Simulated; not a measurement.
The moscovium ion Mc80+, configuration [Ar] 3d10 4s2 4p5 (not the ground configuration).

Calculated with a radial shooting solver on a logarithmic mesh with Libxc functionals: scalar-relativistic Kohn-Sham, r2SCAN, spin-unpolarised, spherical densities, finite nucleus; meta-GGA in the generalised Kohn-Sham scheme; Fermi nuclear charge, rms radius 6.1 fm (estimated from 0.836 A^(1/3) + 0.57 fm).

Energy parts (eV):
total: -1198758.14
kinetic: 1684997.09
electron-nucleus: -3036212.23
Hartree: 165489.68
exchange-correlation: -13032.67

Orbitals (lengths in bohr, moments of r in powers of bohr):
| orbital | occ. | eigenvalue (eV) | <r^2> | <r^4> |
|---|---|---|---|---|
| 1s | 2 | -212811.1 | 0.0001275 | 5.218e-08 |
| 2s | 2 | -48492.74 | 0.001841 | 6.179e-06 |
| 2p | 6 | -37183.05 | 0.001979 | 7.964e-06 |
| 3s | 2 | -17039.92 | 0.01178 | 0.0002100 |
| 3p | 6 | -13978.11 | 0.01427 | 0.0003157 |
| 3d | 10 | -12290.81 | 0.01210 | 0.0002482 |
| 4s | 2 | -8206.011 | 0.04648 | 0.003011 |
| 4p | 5 | -7084.697 | 0.05612 | 0.004421 |
| 4d | 0 | -6408.383 | 0.05603 | 0.004549 |
| 5s | 0 | -4771.360 | 0.1316 | 0.02330 |

The highest occupied level is 4p at -7084.7 eV. The density falls to 0.001 e/bohr^3 at r = 0.60 bohr. The electron density at the nucleus is 5.379e+07 e/bohr^3 (large components only).

Timing: the run behind this took 0.1 s on one thread (processor not recorded).
